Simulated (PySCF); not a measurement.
## Partial charges of trans-RuMe2(CO)4

Compound: trans-RuMe2(CO)4, C₆H₆O₄Ru (singlet state).
Geometry (PBE0-D3(BJ)/def2-SVP, Å), atoms numbered from 1 in this order:
```
atom  x, y, z in Å
Ru1   -0.0013    0.0010    0.0037
C2    -0.0381   -0.0082    2.2187
H3    -0.5263    0.8971    2.6056
H4     0.9801   -0.0479    2.6290
H5    -0.5922   -0.8785    2.5968
C6     0.0331    0.0075   -2.2114
H7     0.5788    0.8825   -2.5910
H8    -0.9853    0.0381   -2.6222
H9     0.5284   -0.8945   -2.5966
C10    1.9294   -0.0160   -0.0078
O11    3.0678   -0.0271   -0.0189
C12   -1.9320    0.0172   -0.0070
O13   -3.0703    0.0253   -0.0196
C14    0.0166    1.9316    0.0172
O15    0.0265    3.0698    0.0300
C16   -0.0177   -1.9301    0.0116
O17   -0.0261   -3.0685    0.0221
```

Density: PBE0/pcSseg-1 (def2-TZVP on Ru) (PySCF); schemes: Mulliken and ESP-fitted. Isolated species at its PBE0-D3(BJ)/def2-SVP geometry, gas phase. Atoms past krypton carry effective core potentials; spin–orbit coupling is left out.

Problem. What partial charge does each atom carry?

Solution. In e; atoms taken as equivalent share a row and are averaged (×n: the atom named and its like, n in all):

```
           atom                  environment  Mulliken  ESP-fitted
            Ru1      ruthenium bonded to 6 C    -0.862      -0.355
          C2/C6  carbon bonded to Ru and 3 H    -0.352      -0.713
        H3 (×6)               hydrogen on C2    +0.128      +0.152
C10/C12/C14/C16    carbon bonded to O and Ru    +0.408      +0.447
O11/O13/O15/O17           oxygen bonded to C    -0.208      -0.230
```

Mean size of the charges over all atoms: ESP-fitted 0.318 e, Mulliken 0.282 e. Each set sums to the total charge, 0, to within 0.001 e. The ESP scheme fits charges at the nuclei, held to the total charge, to the electrostatic potential on points at 1.4 to 2.0 times the van der Waals radii.

Lowest charge. The schemes don't all agree: Mulliken Ru1 (-0.862); ESP-fitted C2/C6 (-0.713).

Highest charge. All schemes agree: Mulliken C10/C12/C14/C16 (+0.408); ESP-fitted C10/C12/C14/C16 (+0.447).

Problem. Sum the charges by element, for elements with more than one atom.

Solution. 
```
element  atoms  Mulliken  ESP-fitted
      C      6    +0.927      +0.363
      H      6    +0.769      +0.913
      O      4    -0.833      -0.921
```

Problem. How many electrons does the Mulliken scheme count on C2?

Solution. Its own charge is -0.352 e, so Z − q = 6.352.

The PBE0/pcSseg-1 Ru:def2-TZVP NMR shielding run behind this (17 atoms in its input) needed 88 s of wall time on one thread of Arm Neoverse V2, with a peak memory of 1.3 GiB. The host was shared, so the time is rough.
